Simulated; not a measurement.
Results of a calculation; reference values are marked as such.
Species: the krypton ion Kr2+. Configuration: [Ar] 3d10 4s2 4p2 5p2 (not the ground configuration).

Level of theory: Dirac Kohn-Sham, LDA (Slater exchange, Perdew-Zunger correlation), spin-unpolarised, spherical densities, point nucleus; open shells fill j = l - 1/2 first (a radial shooting solver on a logarithmic mesh with Libxc functionals).

Energy parts (hartree):
| part | energy |
|---|---|
| total | -2783.81932 |
| kinetic | 2858.12245 |
| electron-nucleus | -6682.93442 |
| Hartree | 1132.74166 |
| exchange-correlation | -91.74901 |

Orbitals (lengths in bohr, moments of r in powers of bohr; r(90%) holds 90 % of the orbital's charge):
orbital	occ.	eigenvalue (hartree)	r(90%)	<r^2>
1s1/2	2	-520.8163	0.0743	0.002324
2s1/2	2	-69.88928	0.284	0.03976
2p1/2	2	-63.36363	0.258	0.03043
2p3/2	4	-61.38862	0.263	0.03186
3s1/2	2	-11.14282	0.790	0.3240
3p1/2	2	-8.83619	0.814	0.3331
3p3/2	4	-8.54418	0.829	0.3461
3d3/2	4	-4.50465	0.901	0.3728
3d5/2	6	-4.45635	0.907	0.3779
4s1/2	2	-2.12100	2.10	2.349
4p1/2	2	-1.55023	2.37	2.952
4p3/2	0	-1.51464	2.41	3.048
5p1/2	2	-0.49616	5.54	16.92
5p3/2	0	-0.48908	5.60	17.31

The highest occupied level is 5p1/2 at -13.501 eV. The configuration is held as typed, so some empty levels lie below it. The density falls to 0.001 e/bohr^3 at r = 5.15 bohr. Summed over all electrons, <r^2> = 51.18 bohr^2, which gives a Langevin (diamagnetic) susceptibility term of -40.5 x 10^-6 cm^3/mol.

The calculation behind this took 0.1 s of wall time on one thread (processor not recorded).
